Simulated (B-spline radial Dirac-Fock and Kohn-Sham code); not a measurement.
## Electron momentum distribution of Hs⁺: Compton profiles

System: hassium as Hs⁺, [Rn] 5f14 6d5 7s2 (predicted ground configuration).

Calculated with a radial B-spline solver, using the impulse approximation on Dirac-Fock orbitals of the configuration average with a finite nucleus. pz is in atomic units of momentum; subshell profiles are per electron, for a selection of subshells; open shells are spread over both j values by their weights.

```tsv
pz	J total	J 3s1/2	J 4p3/2	J 5f5/2	J 7s1/2
0.38	10.80	0.0454	0.0627	0.104	0.509
0.53	10.16	0.0454	0.0627	0.104	0.259
0.74	9.481	0.0452	0.0627	0.104	0.0938
1	8.738	0.0450	0.0627	0.104	0.0593
1.5	7.203	0.0445	0.0625	0.103	0.0453
2	6.033	0.0437	0.0620	0.100	0.0169
2.8	5.008	0.0420	0.0602	0.0893	0.00502
4	3.818	0.0387	0.0542	0.0606	0.00373
5.5	2.586	0.0335	0.0418	0.0278	0.000928
7.7	1.742	0.0252	0.0218	0.00633	0.000593
11	1.144	0.0142	0.00673	0.00207	0.000161
15	0.6948	0.00635	0.00503	0.00180	8.17e-05
21	0.3681	0.00346	0.00303	0.000723	3.14e-05
30	0.1693	0.00310	0.000541	0.000122	7.80e-06
41	0.07920	0.00145	0.000355	1.47e-05	5.35e-06
58	0.03150	0.000240	0.000212	< 1e-6	< 1e-6
```

Question: What is the peak value J(0), and which subshell contributes most to it?

Answer: J(0) = 12.09. The 7s1/2 subshell gives the largest part, 18 %.

Mean momentum ⟨p⟩ by subshell (a.u.): 1s1/2 159, 2s1/2 56.1, 2p1/2 71.7, 2p3/2 50.1, 3s1/2 26.6, 3p1/2 31.5, 3p3/2 25.1, 3d3/2 30.1, 3d5/2 28.6, 4s1/2 14.3, 4p1/2 16.2, 4p3/2 13.6, 4d3/2 15.4, 4d5/2 14.7, 4f5/2 16.5, 4f7/2 16.2, 5s1/2 7.61, 5p1/2 8.25, 5p3/2 7.00, 5d3/2 7.33, 5d5/2 7.01, 5f5/2 6.49, 5f7/2 6.33, 6s1/2 3.44, 6p1/2 3.53, 6p3/2 2.76, 6d3/2 2.26, 6d5/2 2.08, 7s1/2 1.08.
